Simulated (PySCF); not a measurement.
One of the candidates below gave these computed data.

All candidates are C5H10N2OSi.

| technique | computed result |
| --- | --- |
| 13C NMR | chemical shifts (computed TMS as zero) by class: 175.3 (1 C), 159.7 (1 C), -0.7 (3 C) ppm [GIAO PBE0/pcSseg-1] |
| Dipole | 3.52 D [PBE0/pcSseg-1] |
| Rotational structure | rotational constants A, B, C: 2.340, 0.929, 0.853 GHz [GFN2-xTB] |
| NMR, other nuclei | isotropic shieldings of nuclei other than C and H, by class: -102 (1 N), -87 (1 N), -11 (1 O), 358 (1 Si) ppm [GIAO PBE0/pcSseg-1] |
| 1H NMR | chemical shifts (computed TMS as zero) by class: 8.34 (1 H), 0.43 (9 H) ppm [GIAO PBE0/pcSseg-1] |

Electronic properties: PySCF, gas phase, density fitting. Levels stand in brackets. Geometry: GFN2-xTB; no solvent, vibrations or thermal averaging. Each NMR value is the plain mean over a class of atoms that symmetry, rotation or inversion makes alike.

**Question.** Which candidate is it?
A. `C[Si](C)(C)c1nnco1`
B. `CCN([SiH2]C#N)C(C)=O`
C. `N#C[C@@H]1CCN[SiH2]OC1`
D. `C=N/C=N\[SiH2]C(=C)OC`

**Answer.** A. It is `C[Si](C)(C)c1nnco1`. Numbering: `[CH3:1][Si:2]([CH3:3])([CH3:4])[c:5]1[n:6][n:7][cH:8][o:9]1`. Its formula, C5H10N2OSi, gives 3 degrees of unsaturation: 1 ring and 2 π bonds in the structure found (Kekulé form). 5 carbons fall into 3 classes; from least to most shielded: substituted aromatic carbon [C5] (175.3 ppm), aromatic CH next to a ring nitrogen [C8] (159.7 ppm), Si-methyl carbon [C1/C3/C4] (-0.7 ppm, 3 C, up to 2.1 ppm apart in this geometry). Hydrogen classes from least to most shielded: 1 H on an aromatic CH next to a ring nitrogen, C8 (8.34 ppm), 9 H on 3 Si-methyl carbons, C1/C3/C4 (0.43 ppm, a mean of values up to 0.6 ppm apart in this geometry). The other shieldings belong to: -102 ppm, pyridine-type nitrogen [N6]; -87 ppm, pyridine-type nitrogen [N7]; -11 ppm, furan-type oxygen [O9]; 358 ppm, four-coordinate silicon [Si2]. The optimised geometry has point group Cs and is an asymmetric top.

The others, at the same levels:
- `N#C[C@@H]1CCN[SiH2]OC1` fails: it has 5 carbon classes against 3; its computed 13C shifts are 124.5 (1 C), 70.1 (1 C), 42.3 (1 C), 42.2 (1 C), 35.8 (1 C) ppm, 1H shifts are 5.08 (1 H), 5.01 (1 H), 4.57 (1 H), 3.99 (1 H), 3.71 (1 H), 3.02 (1 H), 2.71 (1 H), 2.17 (1 H), 1.59 (1 H), 0.82 (1 H) ppm and rotational constant A is 2.077 GHz (against 2.340 GHz).
- `CCN([SiH2]C#N)C(C)=O` fails: it has 5 carbon classes against 3; its computed 13C shifts are 183.7 (1 C), 124.4 (1 C), 42.0 (1 C), 19.7 (1 C), 19.5 (1 C) ppm, 1H shifts are 4.68 (2 H), 3.18 (2 H), 2.25 (3 H), 1.26 (3 H) ppm and rotational constant A is 1.739 GHz (against 2.340 GHz).
- `C=N/C=N\[SiH2]C(=C)OC` fails: it has 5 carbon classes against 3; its computed 13C shifts are 173.4 (1 C), 164.1 (1 C), 152.2 (1 C), 98.2 (1 C), 55.8 (1 C) ppm, 1H shifts are 8.93 (1 H), 7.52 (1 H), 7.31 (1 H), 4.97 (2 H), 4.71 (1 H), 4.56 (1 H), 3.73 (3 H) ppm and rotational constant A is 3.153 GHz (against 2.340 GHz).

Each candidate is one conformer, not necessarily the lowest. The conformers computed, where there is a choice (atom-mapped SMILES and torsion angles):
- `[CH3:1][Si:2]([CH3:3])([CH3:4])[c:5]1[n:6][n:7][cH:8][o:9]1`: C1–Si2–C5–N6 -60°
- `[CH3:1][CH2:2][N:3]([SiH2:4][C:5]#[N:6])[C:7]([CH3:8])=[O:9]`: C1–C2–N3–Si4 83°, C2–N3–Si4–C5 -108°, C2–N3–C7–C8 -5°
- `[CH2:1]=[N:2]/[CH:3]=[N:4]\[SiH2:5][C:6](=[CH2:7])[O:8][CH3:9]`: C1–N2–C3–N4 66°, C3–N4–Si5–C6 -117°, N4–Si5–C6–C7 7°, Si5–C6–O8–C9 179°

The conformers of `N#C[C@@H]1CCN[SiH2]OC1` aren't listed.

Time and hardware: 4 timed runs behind this (PBE0/pcSseg-1 NMR shielding; inputs of 19 atoms) needed 31 s to 2.1 min of wall time each, on one thread of various Arm Neoverse and Intel Xeon processors (where recorded). Some hosts were shared with other jobs, which can slow a run.
